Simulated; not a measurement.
Reactions of `[AlH2][CH2][SiH2][GeH3]`.

Calculated with an electronic-structure code (gas phase, PBE0-D4/def2-TZVP geometries, no zero-point term in ΔE). CCSD(T)/CBS is the MP2 limit (def2-TZVPP, def2-QZVPP) plus CCSD(T) − MP2 in def2-TZVPP, frozen cores. This one scheme is used for every species. For Ge outer-core shells are correlated without core-valence functions, which leaves a few kJ/mol of doubt a bond. Scalar relativity is left out up to krypton. Each species was taken in one conformer, which may not be the lowest.

Question: Order these by ΔE at CCSD(T)/CBS, lowest first. (Best estimate.)
A. `[AlH2][CH2][SiH2][GeH3]` + `NC(O)=S` → `NC(=S)[O][AlH2]` + `C[SiH2][GeH3]`
B. `[AlH2][CH2][SiH2][GeH3]` + `[NH2][AlH2]` → `[AlH2][NH][SiH2][GeH3]` + `[CH3][AlH2]`
C. `[AlH2][CH2][SiH2][GeH3]` + `CCB(Cl)Cl` → `ClB(Cl)[SiH2][GeH3]` + `CC[CH2][AlH2]`
D. `[AlH2][CH2][SiH2][GeH3]` + `FBCF` → `F[SiH2][CH2][AlH2]` + `FB[CH2][GeH3]`

Answer: D (-54.3 kcal/mol), A (-21.4 kcal/mol), B (-7.0 kcal/mol), C (+21.7 kcal/mol).

Largest T1 diagnostic: 0.017, for `NC(=S)[O][AlH2]`.

Wall-clock times of runs on species here: PBE0-D4/def2-TZVP vibrational analysis (11 runs), 36 s to 3.5 min each. They ran on 2 to 4 threads of various AMD EPYC, Arm Neoverse and Intel Xeon processors (where recorded). Some shared hosts; development build.
